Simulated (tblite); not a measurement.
Compound: C6H8FN (charge -1 and doublet state).
Z-matrix (Å and degrees, GFN2-xTB geometry), rows numbered from 1:
```
C 
C   1  1.3702
C   2  1.4163  1  127.26
N   3  1.3201  2  128.69  1     4.16
C   3  1.5197  2  116.34  1  -179.03
C   5  1.4890  3  104.98  2   -75.16
C   6  1.3378  5  123.27  3   -99.60
F   7  1.3808  6  121.65  5   172.14
H   1  1.0797  2  121.55  3   177.26
H   1  1.0785  2  122.20  3    -2.83
H   2  1.0888  1  116.67  3  -177.49
H   4  1.0219  3  110.67  2     4.18
H   5  1.0968  3  111.48  2    45.05
H   5  1.0906  3  108.93  2   166.25
H   6  1.0809  5  117.45  3    72.79
H   7  1.0766  6  126.80  5    -4.83
```

Method: GFN2-xTB as coded in tblite; computed harmonic values from a numerical Hessian at the method's own geometry, unscaled. The method is semi-empirical: single wavenumbers can be off by several per cent or more. One conformer, not necessarily the lowest. Open shells enter through the occupations alone, without spin polarisation, and single modes of such species can be off by tens of per cent.

Harmonic wavenumbers (cm⁻¹): 57.3, 71.9, 140.6, 181.6, 246.4, 276.0, 307.8, 396.4, 416.3, 490.2, 538.3, 561.6, 570.5, 606.5, 669.8, 831.9, 854.0, 883.9, 906.6, 1010.0, 1031.1, 1082.5, 1129.3, 1143.9, 1227.9, 1240.3, 1264.2, 1277.8, 1329.3, 1413.6, 1462.4, 1504.4, 1550.0, 1651.5, 2877.7, 2956.4, 2985.9, 3050.8, 3068.5, 3071.3, 3104.0, 3276.7.

A = 3765, B = 981.3, C = 923.5 MHz; mass 113.064 u (most abundant isotopes); point group C1, symmetry number 1; spin multiplicity 2.

Q: Zero-point energy?

A: Half the sum of the wavenumbers: 26359 cm⁻¹ = 75.36 kcal/mol.

Q: Entropy at 500 K, 1 bar (ideal gas, RRHO, classical rotation)?

A: Translation 42.68, rotation 30.48, vibration 42.49, spin (R ln 2) 1.38: S = 117.0 cal/(mol K).

Q: And Cp and H(500 K) − H(0)?

A: Cp = 50.43 cal/(mol K), of which vibrations give 42.48 (their classical limit is 42 R = 83.5); H(500 K) − H(0) = 15.09 kcal/mol without the zero-point energy, 11.12 from vibrations.

Q: Which modes carry the vibrational entropy at 500 K?

A: 57.3 cm⁻¹: 5.57; 71.9 cm⁻¹: 5.12; 140.6 cm⁻¹: 3.80; 181.6 cm⁻¹: 3.30; 246.4 cm⁻¹: 2.71; 276.0 cm⁻¹: 2.50 cal/(mol K); the other 36 give 19.49 together.

Q: How do the functions run with temperature in this model?

A: 
```tsv
T (K)	S (cal/(mol K))	Cp (cal/(mol K))	H − H(0) (kcal/mol)	G − H(0) (kcal/mol)	ln q(vib)
50	58.6	12.0	0.48	-2.45	0.37
100	68.3	16.7	1.20	-5.64	1.30
298.15	95.0	35.2	6.36	-21.96	5.63
373.15	103.6	41.5	9.24	-29.41	7.33
750	140.0	62.5	29.34	-75.64	15.62
1000	159.1	70.3	46.01	-113.09	20.63
```

q(vib) and H(0) count from the zero-point level.

Q: What must be added to the electronic energy to get the Gibbs energy at 500 K and 1 bar?

A: ZPE + [H(500 K) − H(0)] − T·S = 75.36 + 15.09 − 58.51 = 31.94 kcal/mol.

Q: Blend soft modes into free rotors: weight 1/[1 + (100 cm⁻¹/ν̃)⁴] for the oscillator and the rest for a rotor with moment μB/(μ + B), μ = h/(8π²ν), B = 10⁻⁴⁴ kg m². What vibrational entropy results?

A: 39.67 cal/(mol K) in place of 42.49, which changes −T·S at 500 K by +1.41 kcal/mol.

Hindered rotation and anharmonicity are outside this model. Other conformers, if any are populated, would add a mixing term that is left out. The structure is chiral; the term R ln 2 for an equal mix with its mirror image is left out.

Run time: the GFN2-xTB harmonic vibrations run behind this (16 atoms in its input) took 0.48 s of wall time on one thread of Arm Neoverse V1. The host was shared with other jobs, which can slow a run.
